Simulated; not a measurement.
`[NH2][AlH][CH2][SiH3]` + H–F → `[F][AlH][CH2][SiH3]` + NH₃ at 298.15 K and 1 bar (ligand exchange at the Al–N bond).

Program: an electronic-structure code. Geometries: PBE0-D4/def2-TZVP. ΔE: electronic, gas phase. CBS: MP2 limit from def2 TZ/QZ plus the TZ coupled-cluster correction, frozen cores. This one scheme is used for every species. One conformer a species, not always the lowest.

| species | CCSD(T)/CBS energy (Eh) | H − E (kJ/mol) | S (J/(mol·K)) |
| --- | --- | --- | --- |
| `[NH2][AlH][CH2][SiH3]` | -628.70725 | 243.2 | 362.5 |
| H–F | -100.39570 | 33.5 | 173.6 |
| `[F][AlH][CH2][SiH3]` | -672.62924 | 179.9 | 353.4 |
| NH₃ | -56.50880 | 100.5 | 192.4 |

H − E and S are ideal-gas, rigid-rotor, harmonic terms from PBE0-D4/def2-TZVP, for one conformer and one mirror image of each species. 1 Eh = 2625.50 kJ/mol, R = 8.31446 J/(mol·K).

By hand: ΔE, ΔH, ΔS and ΔG.

ΔE = (-672.62924) + (-56.50880) − (-628.70725) − (-100.39570) = -0.03509 Eh = -92.1 kJ/mol. Δ(H − E) = 179.9 + 100.5 − 243.2 − 33.5 = 3.7, so ΔH = -88.4 kJ/mol. ΔS = 353.4 + 192.4 − 362.5 − 173.6 = 9.7 J/(mol·K). ΔG = -88.4 − 298.15 × (9.7)/1000 = -91.3 kJ/mol.

By hand: the equilibrium constant, and the temperature at which ΔG would vanish if ΔH and ΔS stayed fixed.

log₁₀ K = −ΔG/(RT ln 10) = 16.0. ΔH and −TΔS have one sign here, so there is no such temperature.

The number of gas molecules stays the same, so ΔS is small and ΔH decides. A doubt of 5 kJ/mol in ΔE shifts log₁₀ K by 0.9 here. Other conformers and mirror images would add mixing entropy, several J/(mol·K) or more a flexible species. Modes under 60 cm⁻¹, often nearly free rotors, make the harmonic entropy too high. These are equilibria of isolated gas molecules and say nothing of rates. Largest T1 diagnostic: 0.012 (customary marks: 0.02 for closed shells, 0.045 for open ones).

ΔS is within the doubt of such terms, so its sign, and with it that verdict, could turn.

Wall times of runs on species here (2 to 12 atoms): PBE0-D4/def2-TZVP relaxation (4 runs), 0.76 s to 1.9 min each; PBE0-D4/def2-TZVP vibrational analysis (4 runs), 1.2 s to 2.7 min each. They ran on 2 to 4 threads of various AMD EPYC and Arm Neoverse processors (where recorded). Some hosts were shared, and the program was a development build.
